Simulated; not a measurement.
```yaml
crystal:
  periodic: [false, false, false]
  atoms:
    - {symbol: C, position_ang: [6.734325, -3.889113, -0.015648]}
    - {symbol: C, position_ang: [6.128604, -3.539109, -1.232684]}
    - {symbol: C, position_ang: [4.913800, -2.837222, -1.238355]}
    - {symbol: C, position_ang: [4.291511, -2.477663, -0.025984]}
    - {symbol: C, position_ang: [4.905284, -2.832255, 1.191895]}
    - {symbol: C, position_ang: [6.120360, -3.534196, 1.195929]}
    - {symbol: C, position_ang: [2.996042, -1.729899, -0.035380]}
    - {symbol: C, position_ang: [3.050026, -0.327484, -0.044703]}
    - {symbol: C, position_ang: [4.278284, 0.437259, -0.041370]}
    - {symbol: C, position_ang: [3.923656, 1.760420, -0.041225]}
    - {symbol: C, position_ang: [2.477651, 1.808624, -0.044414]}
    - {symbol: N, position_ang: [1.963226, 0.526054, -0.066274]}
    - {symbol: C, position_ang: [1.729786, 2.996279, -0.035221]}
    - {symbol: C, position_ang: [2.477884, 4.291747, -0.024714]}
    - {symbol: C, position_ang: [2.837951, 4.914884, -1.236450]}
    - {symbol: C, position_ang: [3.541781, 6.128588, -1.229645]}
    - {symbol: C, position_ang: [3.892566, 6.732610, -0.012014]}
    - {symbol: C, position_ang: [3.536990, 6.117819, 1.198974]}
    - {symbol: C, position_ang: [2.833029, 4.903934, 1.193856]}
    - {symbol: C, position_ang: [0.327392, 3.050433, -0.044522]}
    - {symbol: C, position_ang: [-0.437197, 4.278712, -0.041672]}
    - {symbol: C, position_ang: [-1.760416, 3.924047, -0.040954]}
    - {symbol: C, position_ang: [-1.808483, 2.478022, -0.043546]}
    - {symbol: N, position_ang: [-0.525971, 1.963564, -0.065512]}
    - {symbol: C, position_ang: [-2.996084, 1.730252, -0.033985]}
    - {symbol: C, position_ang: [-4.291482, 2.478320, -0.026235]}
    - {symbol: C, position_ang: [-4.906581, 2.833021, 1.190900]}
    - {symbol: C, position_ang: [-6.122195, 3.533958, 1.193549]}
    - {symbol: C, position_ang: [-6.735457, 3.887847, -0.018723]}
    - {symbol: C, position_ang: [-6.128409, 3.537773, -1.235078]}
    - {symbol: C, position_ang: [-4.913043, 2.836806, -1.239212]}
    - {symbol: C, position_ang: [-3.049965, 0.327874, -0.042446]}
    - {symbol: C, position_ang: [-4.278197, -0.436776, -0.039374]}
    - {symbol: C, position_ang: [-3.923728, -1.759957, -0.040355]}
    - {symbol: C, position_ang: [-2.477795, -1.808269, -0.044014]}
    - {symbol: N, position_ang: [-1.963187, -0.525742, -0.064885]}
    - {symbol: C, position_ang: [-1.730032, -2.995912, -0.035329]}
    - {symbol: C, position_ang: [-2.478671, -4.290949, -0.027300]}
    - {symbol: C, position_ang: [-2.828942, -4.907740, 1.190234]}
    - {symbol: C, position_ang: [-3.531545, -6.122415, 1.193760]}
    - {symbol: C, position_ang: [-3.891715, -6.732855, -0.018043]}
    - {symbol: C, position_ang: [-3.546491, -6.123837, -1.234826]}
    - {symbol: C, position_ang: [-2.843830, -4.909469, -1.239892]}
    - {symbol: C, position_ang: [-0.327733, -3.049870, -0.043895]}
    - {symbol: C, position_ang: [0.436891, -4.278166, -0.041488]}
    - {symbol: C, position_ang: [1.760131, -3.923684, -0.041895]}
    - {symbol: C, position_ang: [1.808435, -2.477694, -0.044451]}
    - {symbol: N, position_ang: [0.525895, -1.963072, -0.065361]}
    - {symbol: H, position_ang: [7.687398, -4.439756, -0.011816]}
    - {symbol: H, position_ang: [6.605405, -3.814329, -2.186000]}
    - {symbol: H, position_ang: [4.435059, -2.560637, -2.190087]}
    - {symbol: H, position_ang: [4.419405, -2.551751, 2.138739]}
    - {symbol: H, position_ang: [6.590965, -3.805761, 2.153283]}
    - {symbol: H, position_ang: [5.282181, 0.000459, -0.041721]}
    - {symbol: H, position_ang: [4.574700, 2.640631, -0.041499]}
    - {symbol: H, position_ang: [2.560593, 4.437685, -2.188742]}
    - {symbol: H, position_ang: [3.818082, 6.605309, -2.182660]}
    - {symbol: H, position_ang: [4.444272, 7.685062, -0.007117]}
    - {symbol: H, position_ang: [3.809932, 6.587113, 2.156609]}
    - {symbol: H, position_ang: [2.551481, 4.417392, 2.140044]}
    - {symbol: H, position_ang: [-0.000580, 5.282726, -0.042527]}
    - {symbol: H, position_ang: [-2.640753, 4.574934, -0.041097]}
    - {symbol: H, position_ang: [-4.421135, 2.553103, 2.138145]}
    - {symbol: H, position_ang: [-6.593824, 3.805707, 2.150336]}
    - {symbol: H, position_ang: [-7.688882, 4.437874, -0.015687]}
    - {symbol: H, position_ang: [-6.604081, 3.812271, -2.189172]}
    - {symbol: H, position_ang: [-4.433445, 2.560127, -2.190445]}
    - {symbol: H, position_ang: [-5.281932, 0.000299, -0.038861]}
    - {symbol: H, position_ang: [-4.574794, -2.640119, -0.040559]}
    - {symbol: H, position_ang: [-2.544573, -4.424377, 2.137241]}
    - {symbol: H, position_ang: [-3.799709, -6.595437, 2.150855]}
    - {symbol: H, position_ang: [-4.442879, -7.685618, -0.014446]}
    - {symbol: H, position_ang: [-3.826134, -6.597503, -2.188432]}
    - {symbol: H, position_ang: [-2.571010, -4.428116, -2.191348]}
    - {symbol: H, position_ang: [-0.000224, -5.281928, -0.042153]}
    - {symbol: H, position_ang: [2.640282, -4.574850, -0.042990]}
    - {symbol: Rh, position_ang: [-0.000034, 0.000188, 0.037666]}
    - {symbol: Cl, position_ang: [0.000479, 0.001307, 2.318919]}
basis:
  gaussian: {orbitals: STO-3G}
total_charge: -1
magnetization: {spin_polarized: true, initial_magnetization: 1}
hamiltonian: {xc: {name: B3LYP}}
scf: {lower_state_search: light}
output: {forces: true}
```

```sh
$ dft run in.yaml --threads 4 --pin off --events-out ev --progress --plain --max-ram 66560MiB --backend cuda --devices 0, --max-vram 37GiB
```

Output, abridged:

```
Functional definition: B3LYP
4326 factors; integrals over basis functions are off by at most 3.1e-4 eV
mean field evaluation 1: about -190065.0932 eV, gradient 7.6e1 eV
mean field evaluation 2: about -189924.7579 eV, gradient 1.1e2 eV
mean field evaluation 4: about -189837.6568 eV, gradient 1.8e2 eV
mean field evaluation 8: about -190098.7747 eV, gradient 1.2e1 eV
mean field evaluation 16: about -190099.4003 eV, gradient 8.4e-2 eV
mean field evaluation 32: about -190096.7154 eV, gradient 1.4e1 eV
mean field evaluation 64: about -190098.5164 eV, gradient 3.4e0 eV
mean field evaluation 96: about -190098.9839 eV, gradient 3.7e0 eV
mean field evaluation 128: about -190098.7208 eV, gradient 4.4e0 eV
mean field evaluation 160: about -190099.3107 eV, gradient 3.1e-6 eV
mean field -190099.40047928 eV, -6986.0241136121 hartree, gradient 3.2e-6 eV, S^2 1.479717; 19 other end points of the search recorded, 0 dependent functions left out
reference -190099.40122551 eV, -6986.0241410355 hartree; 192, 191 occupied and 112, 113 virtual orbitals, 4326 factors
Total energy: -190099.40122551 eV, -6986.0241410355 hartree
Atom 0 force     0.348086    -0.199913    -0.000811 eV/Å
Atom 1 force     0.181418    -0.103982    -0.376829 eV/Å
Atom 2 force     0.055161    -0.031153    -0.334644 eV/Å
Atom 3 force     0.256029    -0.152111    -0.005531 eV/Å
Atom 4 force     0.047558    -0.027593     0.335859 eV/Å
Atom 5 force     0.178911    -0.103068     0.374165 eV/Å
Atom 6 force    -0.260076     0.154362    -0.010729 eV/Å
Atom 7 force     1.220865    -0.848759    -0.074615 eV/Å
Atom 8 force     0.562835     0.242357    -0.014831 eV/Å
Atom 9 force     0.443616     0.105619    -0.002658 eV/Å
Atom 10 force     0.932889     1.940259    -0.104229 eV/Å
Atom 11 force    -3.479711    -1.300863    -0.058991 eV/Å
Atom 12 force    -0.305535    -0.523786    -0.012997 eV/Å
Atom 13 force     0.220803     0.376722     0.006652 eV/Å
Atom 14 force     0.010090     0.014646    -0.347385 eV/Å
Atom 15 force     0.100647     0.178093    -0.363982 eV/Å
Atom 16 force     0.200728     0.345638    -0.001150 eV/Å
Atom 17 force     0.101556     0.180686     0.364202 eV/Å
Atom 18 force     0.007309     0.007563     0.342564 eV/Å
Atom 19 force     1.217595     1.776440    -0.105149 eV/Å
Atom 20 force    -0.135090     0.433372    -0.001524 eV/Å
Atom 21 force    -0.069729     0.612911    -0.015225 eV/Å
Atom 22 force    -1.347954     0.634470    -0.077050 eV/Å
Atom 23 force     0.609724    -3.663368    -0.060001 eV/Å
Atom 24 force     0.260675    -0.149150    -0.010624 eV/Å
Atom 25 force    -0.256060     0.144343    -0.001801 eV/Å
Atom 26 force    -0.046493     0.026887     0.337371 eV/Å
Atom 27 force    -0.180035     0.104783     0.373640 eV/Å
Atom 28 force    -0.347580     0.200104    -0.000376 eV/Å
Atom 29 force    -0.178236     0.104292    -0.375876 eV/Å
Atom 30 force    -0.055182     0.031984    -0.338090 eV/Å
Atom 31 force    -1.220456     0.847737    -0.078878 eV/Å
Atom 32 force    -0.564544    -0.241707    -0.013375 eV/Å
Atom 33 force    -0.444716    -0.105276    -0.001870 eV/Å
Atom 34 force    -0.930965    -1.935034    -0.105104 eV/Å
Atom 35 force     3.476858     1.302232    -0.059804 eV/Å
Atom 36 force     0.299856     0.530118    -0.016290 eV/Å
Atom 37 force    -0.220581    -0.380687     0.009319 eV/Å
Atom 38 force    -0.003750    -0.013153     0.349290 eV/Å
Atom 39 force    -0.101850    -0.178782     0.362339 eV/Å
Atom 40 force    -0.199183    -0.345683    -0.001526 eV/Å
Atom 41 force    -0.105064    -0.178137    -0.363598 eV/Å
Atom 42 force    -0.008133    -0.012340    -0.347106 eV/Å
Atom 43 force    -1.205140    -1.778289    -0.105131 eV/Å
Atom 44 force     0.130227    -0.431516    -0.003619 eV/Å
Atom 45 force     0.071197    -0.615562    -0.013738 eV/Å
Atom 46 force     1.345000    -0.631883    -0.076245 eV/Å
Atom 47 force    -0.614056     3.661373    -0.059273 eV/Å
Atom 48 force    -0.098491     0.057019     0.002427 eV/Å
Atom 49 force    -0.025753     0.013933     0.099551 eV/Å
Atom 50 force     0.058061    -0.033568     0.087440 eV/Å
Atom 51 force     0.049519    -0.027947    -0.077886 eV/Å
Atom 52 force    -0.025101     0.013574    -0.095899 eV/Å
Atom 53 force    -0.107401     0.050671     0.010913 eV/Å
Atom 54 force    -0.054636    -0.086128     0.011234 eV/Å
Atom 55 force     0.034539     0.056395     0.086316 eV/Å
Atom 56 force    -0.017953    -0.027665     0.099056 eV/Å
Atom 57 force    -0.055214    -0.099143     0.001911 eV/Å
Atom 58 force    -0.019353    -0.030873    -0.094867 eV/Å
Atom 59 force     0.030289     0.049859    -0.074234 eV/Å
Atom 60 force    -0.046638    -0.091769     0.011277 eV/Å
Atom 61 force     0.098318    -0.067932     0.010665 eV/Å
Atom 62 force    -0.051146     0.028785    -0.077076 eV/Å
Atom 63 force     0.024998    -0.013869    -0.095434 eV/Å
Atom 64 force     0.098098    -0.057146     0.001169 eV/Å
Atom 65 force     0.023531    -0.013831     0.101063 eV/Å
Atom 66 force    -0.056865     0.032724     0.086477 eV/Å
Atom 67 force     0.105495    -0.051179     0.010560 eV/Å
Atom 68 force     0.053821     0.085673     0.010368 eV/Å
Atom 69 force    -0.027906    -0.050685    -0.075953 eV/Å
Atom 70 force     0.016148     0.029958    -0.094110 eV/Å
Atom 71 force     0.056641     0.097956     0.001484 eV/Å
Atom 72 force     0.017732     0.029973     0.099679 eV/Å
Atom 73 force    -0.032616    -0.057772     0.083687 eV/Å
Atom 74 force     0.048450     0.089300     0.010902 eV/Å
Atom 75 force    -0.098193     0.069081     0.011477 eV/Å
Atom 76 force     0.001076    -0.000673    -0.917580 eV/Å
Atom 77 force     0.001036     0.000082     1.850635 eV/Å
Dipole moment:    -0.000186    -0.000356    -0.771097 e Å
```

It took 74 s on 4 threads of AMD EPYC 7R13 on a shared host and a share (37 GiB) of an NVIDIA H100 80GB HBM3, peak host memory 4.2 GiB.

B3LYP takes the VWN-RPA correlation. The highest occupied level of an anion often lies above zero with these methods, and sets without diffuse functions describe the outer electron poorly. The charge -1 doublet is spin-contaminated (final ⟨S²⟩ up to 1.48, 0.75 for a pure state).

The dipole of an ion depends on the origin.
